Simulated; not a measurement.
Series HgX2: binding per atom (eV) at several levels, gas phase, relaxed structures. Core potentials for Hg, I in the def2 sets, no spin–orbit coupling. Binding counts from free atoms in the multiplicity of their measured ground term, without zero-point energy. A dash marks a value that wasn't run or was left out as unsound. The structures are stationary points that may keep the symmetry of their start. Correlated methods freeze inner cores and use unrestricted references for open shells.

```json
{"species": "HgI2", "state": "singlet", "geometry": "PBE-D4/def2-TZVP", "PBE-D4/def2-TZVP": "1.17", "revPBE-D4/def2-TZVP": "1.07", "r2SCAN-D4/def2-TZVP": "1.17", "PBE0-D4/def2-SVP": "1.06", "BHLYP-D4/def2-TZVP": "1.06", "CCSD(T)/def2-TZVPP": "1.02"}
{"species": "HgH2", "state": "singlet", "geometry": "r2SCAN-D4/def2-TZVP", "PBE-D4/def2-TZVP": "1.23", "revPBE-D4/def2-TZVP": "1.20", "r2SCAN-D4/def2-TZVP": "1.30", "PBE0-D4/def2-SVP": "1.16", "BHLYP-D4/def2-TZVP": "1.26", "CCSD(T)/def2-TZVPP": "1.25"}
{"species": "HgF2", "state": "singlet", "geometry": "PBE0-D4/def2-TZVP", "PBE-D4/def2-TZVP": "1.96", "revPBE-D4/def2-TZVP": "1.82", "r2SCAN-D4/def2-TZVP": "1.86", "PBE0-D4/def2-SVP": "1.69", "BHLYP-D4/def2-TZVP": "1.52", "CCSD(T)/def2-TZVPP": "1.67"}
{"species": "HgBr2", "state": "singlet", "geometry": "PBE-D4/def2-TZVP", "PBE-D4/def2-TZVP": "1.40", "revPBE-D4/def2-TZVP": "1.29", "r2SCAN-D4/def2-TZVP": "1.42", "PBE0-D4/def2-SVP": "1.31", "BHLYP-D4/def2-TZVP": "1.27", "CCSD(T)/def2-TZVPP": "1.25"}
{"species": "HgCl2", "state": "singlet", "geometry": "B3LYP-D4/def2-TZVP", "PBE-D4/def2-TZVP": "1.60", "revPBE-D4/def2-TZVP": "1.50", "r2SCAN-D4/def2-TZVP": "1.60", "PBE0-D4/def2-SVP": "1.48", "BHLYP-D4/def2-TZVP": "1.42", "CCSD(T)/def2-TZVPP": "1.42"}
{"species": "Hg(OH)2 (HgO2H2)", "state": "singlet", "geometry": "r2SCAN-D4/def2-TZVP", "PBE-D4/def2-TZVP": "2.72", "revPBE-D4/def2-TZVP": "2.59", "r2SCAN-D4/def2-TZVP": "2.64", "PBE0-D4/def2-SVP": "2.49", "BHLYP-D4/def2-TZVP": "2.36", "CCSD(T)/def2-TZVPP": "2.53"}
{"species": "Hg(CN)2 (HgC2N2)", "state": "singlet", "geometry": "B3LYP-D4/def2-SVP", "PBE-D4/def2-TZVP": "4.60", "revPBE-D4/def2-TZVP": "–", "r2SCAN-D4/def2-TZVP": "4.27", "PBE0-D4/def2-SVP": "4.33", "BHLYP-D4/def2-TZVP": "3.97", "CCSD(T)/def2-TZVPP": "4.14"}
{"species": "HgMe2 (C2H6Hg)", "state": "singlet", "geometry": "PBE0-D4/def2-TZVP", "PBE-D4/def2-TZVP": "3.33", "revPBE-D4/def2-TZVP": "3.25", "r2SCAN-D4/def2-TZVP": "3.30", "PBE0-D4/def2-SVP": "3.29", "BHLYP-D4/def2-TZVP": "3.21", "CCSD(T)/def2-TZVPP": "3.23"}
```

Timing: 101 timed runs behind this (inputs of 3 to 9 atoms) needed 0.35 s to 2.6 min of wall time each (median 2.9 s), on 2 to 4 threads of various Arm Neoverse and Intel Xeon processors. Among them: PBE0-D4/def2-SVP single point (8 runs, 3 to 9 atoms), 0.35 to 2.4 s each on 2 to 4 threads; revPBE-D4/def2-TZVP single point (9 runs, 3 to 9 atoms), 0.4 to 16 s each on 2 to 4 threads; PBE-D4/def2-TZVP single point (23 runs, 3 to 9 atoms), 0.4 to 28 s each on 2 to 4 threads; B3LYP-D4/def2-SVP relaxation (5 atoms), 6.5 s on 4 threads; PBE0-D4/def2-TZVP relaxation (2 runs, 3 to 9 atoms), 2.5 to 13 s each on 2 to 4 threads; CCSD(T)/def2-TZVPP single point (12 runs, 3 to 9 atoms), 2.6 s to 2.6 min each on 2 to 4 threads. Each time covers all that its run computed. The hosts were shared, and the program was a development build.
